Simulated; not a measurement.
Values are calculated unless marked as measured or tabulated.
Rg, 111 electrons, occupied as [Rn] 5f14 6d10 7s1 (a chosen configuration; the ground configuration is not known).

Code: a radial shooting solver on a logarithmic mesh with Libxc functionals. Model: Dirac Kohn-Sham, PBE, spin-unpolarised, spherical densities, finite nucleus; Fermi nuclear charge, rms radius 6.05 fm (estimated from 0.836 A^(1/3) + 0.57 fm).

Energy parts (eV):
total: -1257095.07
kinetic: 1775741.53
electron-nucleus: -3464372.86
Hartree: 450322.10
exchange-correlation: -18785.84

Orbitals (lengths in bohr, moments of r in powers of bohr; r(max) is where P^2 peaks; r(90%) holds 90 % of the orbital's charge):
\begin{tabular}{lrrrrrr}
orbital & occ. & eigenvalue (eV) & r(max) & <r> & <r^2> & r(90%) \\ \hline
1s1/2 & 2 & -186712.0 & 0.005412 & 0.009997 & 0.0001456 & 0.0190 \\
2s1/2 & 2 & -37754.80 & 0.03526 & 0.04099 & 0.002070 & 0.0662 \\
2p1/2 & 2 & -36794.19 & 0.02312 & 0.03187 & 0.001336 & 0.0559 \\
2p3/2 & 4 & -26495.29 & 0.03495 & 0.04508 & 0.002484 & 0.0735 \\
3s1/2 & 2 & -10079.55 & 0.1014 & 0.1085 & 0.01367 & 0.162 \\
3p1/2 & 2 & -9603.928 & 0.09223 & 0.1003 & 0.01193 & 0.154 \\
3p3/2 & 4 & -7120.267 & 0.1152 & 0.1239 & 0.01790 & 0.186 \\
3d3/2 & 4 & -6367.424 & 0.08712 & 0.1056 & 0.01311 & 0.165 \\
3d5/2 & 6 & -5937.956 & 0.09276 & 0.1120 & 0.01463 & 0.173 \\
4s1/2 & 2 & -2855.482 & 0.2246 & 0.2330 & 0.06154 & 0.334 \\
4p1/2 & 2 & -2622.200 & 0.2188 & 0.2284 & 0.05968 & 0.332 \\
4p3/2 & 4 & -1917.696 & 0.2609 & 0.2715 & 0.08383 & 0.391 \\
4d3/2 & 4 & -1552.809 & 0.2469 & 0.2630 & 0.07971 & 0.388 \\
4d5/2 & 6 & -1437.859 & 0.2577 & 0.2745 & 0.08661 & 0.404 \\
4f5/2 & 6 & -958.7030 & 0.2110 & 0.2539 & 0.07446 & 0.387 \\
4f7/2 & 8 & -925.0312 & 0.2156 & 0.2593 & 0.07750 & 0.394 \\
5s1/2 & 2 & -726.9441 & 0.4483 & 0.4622 & 0.2392 & 0.651 \\
5p1/2 & 2 & -623.1160 & 0.4525 & 0.4700 & 0.2484 & 0.667 \\
5p3/2 & 4 & -423.3692 & 0.5320 & 0.5552 & 0.3461 & 0.786 \\
5d3/2 & 4 & -271.6525 & 0.5508 & 0.5888 & 0.3929 & 0.849 \\
5d5/2 & 6 & -243.2097 & 0.5734 & 0.6146 & 0.4280 & 0.886 \\
6s1/2 & 2 & -124.7342 & 0.8944 & 0.9544 & 1.016 & 1.34 \\
6p1/2 & 2 & -88.0739 & 0.9411 & 1.023 & 1.172 & 1.46 \\
5f5/2 & 6 & -65.5155 & 0.6211 & 0.7233 & 0.6101 & 1.09 \\
5f7/2 & 8 & -59.6926 & 0.6338 & 0.7411 & 0.6410 & 1.12 \\
6p3/2 & 4 & -48.1560 & 1.139 & 1.266 & 1.801 & 1.82 \\
7s1/2 & 1 & -8.3909 & 2.160 & 2.577 & 7.573 & 3.81 \\
6d3/2 & 4 & -8.1692 & 1.396 & 1.761 & 3.648 & 2.70 \\
6d5/2 & 6 & -5.4457 & 1.492 & 1.944 & 4.511 & 3.03 \\
7p1/2 & 0 & -2.3586 & 2.698 & 3.562 & 15.02 & 5.57 \\
\end{tabular}

The highest occupied level is 6d5/2 at -5.446 eV. The electron density at the nucleus is 3.199e+07 e/bohr^3. The density falls to 0.001 e/bohr^3 at r = 4.37 bohr. Summed over all electrons, <r^2> = 78.87 bohr^2, which gives a Langevin (diamagnetic) susceptibility term of -62.5 x 10^-6 cm^3/mol.

Run on one thread of a shared host, so times are rough (AMD EPYC 7R43 64-Core Processor): 0.2 s of CPU time, 0.2 s wall, 15 iterations on 2440 mesh points.
